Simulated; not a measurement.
Coulomb parameter of the 5d shell of neutral iridium in the model configuration [Xe] 4f14 5d7.5 6s1.5, as a second difference U = [E(n + 0.5) + E(n - 0.5) - 2 E(n)] / (0.5)^2 with all orbitals relaxed. "Bare": the charge of the atom changes with n. "Screened": the 6s shell takes up the change at fixed total charge, which measures U(5d,5d) + U(6s,6s) - 2 U(5d,6s). All-electron calculation, scalar-relativistic Kohn-Sham, PBE, spin-unpolarised, spherical densities, finite nucleus; Fermi nuclear charge, rms radius 5.4032 fm. Program: a radial shooting solver on a logarithmic mesh with Libxc functionals. Estimate both.

Answer. U(bare) = 9.169 eV, U(screened by 6s) = 0.950 eV, against the Slater integral F0(5d,5d) = 14.187 eV with frozen orbitals. The step up makes a negative ion, whose loosely bound charge lowers the bare value.

Cost: 5 timed runs behind this needed 0.2 to 0.21 s of wall time each (median 0.21 s), on one thread (processor not recorded).
